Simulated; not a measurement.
A set of 12 reactions (ligand exchange), with CCSD(T)/CBS values in kJ/mol:

| reaction | ΔE |
| --- | --- |
| `O[Si](F)(F)[SiH3]` + `[CH2]1[NH][AlH]1` → `[SiH3][N]1[CH2][AlH]1` + `O[SiH](F)F` | -81.8 |
| `[AlH2][SiH2][SiH]1C[SiH2]1` + `O=C[TeH]` → `O=C[Te][SiH2][AlH2]` + `C1[SiH2][SiH2]1` | -51.0 |
| `O[SiH2][Si](F)(Cl)Cl` + CH₃SH → `CS[Si](F)(Cl)Cl` + `O[SiH3]` | -73.1 |
| `C=C(F)O[SiH2]C` + H₂Te → `C[SiH2][TeH]` + `C=C(O)F` | 29.2 |
| `O[SiH]([SiH3])[TeH]` + `[OH][Mg][F]` → `[F][Mg][O][SiH3]` + `O[SiH2][TeH]` | -117.9 |
| `CO[Si](N)(O)[SiH3]` + HBr → `[SiH3]Br` + `CO[SiH](N)O` | -99.1 |
| `FBN[SiH3]` + `C[SeH]` → `C[Se]BF` + `N[SiH3]` | 57.0 |
| `F[CH](F)[AlH][SiH3]` + `[SiH3]S` → `[SiH3][AlH][S][SiH3]` + `FCF` | -165.4 |
| `B[C](=C)[SnH3]` + HCl → `[Cl][SnH3]` + `BC=C` | -107.0 |
| `[F][GaH][Cl]` + HBr → `[F][GaH][Br]` + HCl | -11.0 |
| `C[B](C)[AlH2]` + NH₃ → `CB(C)N` + `[AlH3]` | -169.2 |
| `BS[SiH2]C` + HBr → `C[SiH2]Br` + `BS` | -46.1 |

Computed with an electronic-structure code on PBE0-D4/def2-TZVP structures; ΔE is electronic, products minus reactants. CBS: MP2 limit from def2 TZ/QZ plus the TZ coupled-cluster correction, frozen cores. This one scheme is used for every species. DFT in def2-TZVPP. def2 core potentials past Kr. For Br, Ga, Mg, Se, Sn, Te outer-core shells are correlated without core-valence functions, which leaves a few kJ/mol of doubt a bond. Scalar relativity is left out up to krypton. Each species was taken in one conformer, which may not be the lowest. Close contacts that the SMILES don't draw, and that count in the energies: H···Al 1.99 Å in `[AlH2][SiH2][SiH]1C[SiH2]1`; Al···Te 2.86 Å in `O=C[Te][SiH2][AlH2]`; Al···F 1.99 Å in `F[CH](F)[AlH][SiH3]`.

(1) Give the mean, mean absolute and largest difference (level minus CCSD(T)/CBS, kJ/mol) for: PBE-D4, r2SCAN-D4, ωB97X-V, ωB97M-V, r2SCAN, HF/def2-TZVPP, MP2/def2-TZVPP, CCSD(T)/def2-TZVPP, HF/def2-QZVPP, MP2/def2-QZVPP, SCS-MP2/def2-QZVPP, HF/CBS(def2), MP2/CBS(def2), CCSD/CBS(def2). (Estimate.)

The largest T1 diagnostic in the set is 0.016, for `O=C[TeH]` (customary mark 0.02).

CCSD(T)/CBS is a level of theory with its own doubt, and the functionals carry their triple-zeta basis error, so these figures describe this set and don't rank the functionals.

## Answers

(1) The calculation gave: 
| level | mean | mean absolute | largest |
| --- | --- | --- | --- |
| PBE-D4 | 8.4 | 11.4 | 28.7 |
| r2SCAN-D4 | 2.3 | 4.1 | -8.5 |
| ωB97X-V | 2.8 | 4.5 | 8.6 |
| ωB97M-V | 0.5 | 3.6 | 7.5 |
| r2SCAN | 1.8 | 4.0 | -9.9 |
| HF/def2-TZVPP | -9.0 | 15.4 | -32.9 |
| MP2/def2-TZVPP | -4.0 | 5.9 | -13.0 |
| CCSD(T)/def2-TZVPP | 2.0 | 3.3 | 7.6 |
| HF/def2-QZVPP | -9.0 | 15.8 | -36.0 |
| MP2/def2-QZVPP | -5.2 | 6.0 | -12.2 |
| SCS-MP2/def2-QZVPP | -4.5 | 5.6 | -13.0 |
| HF/CBS(def2) | -9.1 | 15.9 | -36.4 |
| MP2/CBS(def2) | -6.1 | 6.3 | -11.1 |
| CCSD/CBS(def2) | -1.0 | 2.2 | -4.5 |

Wall-clock times of runs on species here (2 to 15 atoms): PBE-D4/def2-TZVPP single point (45 runs), 0.25 to 7 s each on 2 to 4 threads, plus one NVIDIA H100 GPU for 2 of the runs; r2SCAN-D4/def2-TZVPP single point (45 runs), 0.6 to 8 s each on 2 to 4 threads, plus one NVIDIA H100 GPU for 2 of the runs; B97M-V/def2-TZVPP single point (40 runs), 0.7 to 16 s each on 2 to 4 threads; CCSD(T)/def2-QZVPP single point (12 runs), 0.95 to 89 s each on 2 to 4 threads, plus one NVIDIA H100 GPU for one of the runs; PBE0-D4/def2-TZVP relaxation (45 runs), 0.65 to 68 s each on 2 to 4 threads, plus one NVIDIA H100 GPU for 3 of the runs; PBE0-D4/def2-TZVP vibrational analysis (40 runs), 1.5 s to 3.7 min each on 2 to 4 threads, plus one NVIDIA H100 GPU for one of the runs. They ran on various AMD EPYC, Arm Neoverse and Intel Xeon processors (where recorded). Some hosts and some GPUs were shared with other jobs. The program was a development build.
